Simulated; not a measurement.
Values are calculated unless marked as measured or tabulated.
Species: Nd V. Configuration: [Xe] 4f2 (the NIST ground configuration). Level of theory: Dirac Kohn-Sham, BP86, spin-unpolarised, spherical densities, point nucleus; open shells are shared between the two j in proportion to 2j + 1 (a radial shooting solver on a logarithmic mesh with Libxc functionals).

Radial electron density D(r) = 4 pi r^2 rho(r):

| r (bohr) | D(r) (e/bohr) |
|---|---|
| 0.0009677 | 3.043 |
| 0.001118 | 3.872 |
| 0.00128 | 4.848 |
| 0.001479 | 6.132 |
| 0.001708 | 7.728 |
| 0.001972 | 9.698 |
| 0.002278 | 12.11 |
| 0.002609 | 14.86 |
| 0.003014 | 18.34 |
| 0.00348 | 22.46 |
| 0.004019 | 27.27 |
| 0.004642 | 32.78 |
| 0.005361 | 38.97 |
| 0.006142 | 45.32 |
| 0.007093 | 52.42 |
| 0.008192 | 59.59 |
| 0.009461 | 66.46 |
| 0.01093 | 72.52 |
| 0.01252 | 77.02 |
| 0.01446 | 80.04 |
| 0.0167 | 80.97 |
| 0.01928 | 79.84 |
| 0.02227 | 77.13 |
| 0.02551 | 74.03 |
| 0.02946 | 71.55 |
| 0.03403 | 71.41 |
| 0.0393 | 74.74 |
| 0.04538 | 81.65 |
| 0.05199 | 90.25 |
| 0.06005 | 98.94 |
| 0.06935 | 104.0 |
| 0.08009 | 102.9 |
| 0.09249 | 95.84 |
| 0.1068 | 86.04 |
| 0.1224 | 78.94 |
| 0.1413 | 77.74 |
| 0.1632 | 83.03 |
| 0.1885 | 89.63 |
| 0.2177 | 89.95 |
| 0.2494 | 80.46 |
| 0.288 | 62.51 |
| 0.3327 | 44.69 |
| 0.3842 | 35.05 |
| 0.4437 | 35.09 |
| 0.5083 | 38.96 |
| 0.5871 | 40.04 |
| 0.678 | 34.94 |
| 0.783 | 26.06 |
| 0.9043 | 17.87 |
| 1.036 | 13.05 |
| 1.196 | 10.60 |
| 1.382 | 9.066 |
| 1.596 | 7.163 |
| 1.843 | 4.826 |
| 2.128 | 2.671 |
| 2.438 | 1.247 |
| 2.816 | 0.4380 |
| 3.252 | 0.1172 |
| 3.756 | 0.02344 |
| 4.338 | 0.003393 |
| 4.97 | 0.0003853 |

D(r) has 4 maxima, at r = 0.0166, 0.0728, 0.204, 0.564 bohr, and minima at 0.0319, 0.135, 0.410 bohr, inside which lie 2.01, 11.19, 29.03 electrons.

The run behind this took 0.2 s of wall time on one thread (processor not recorded).
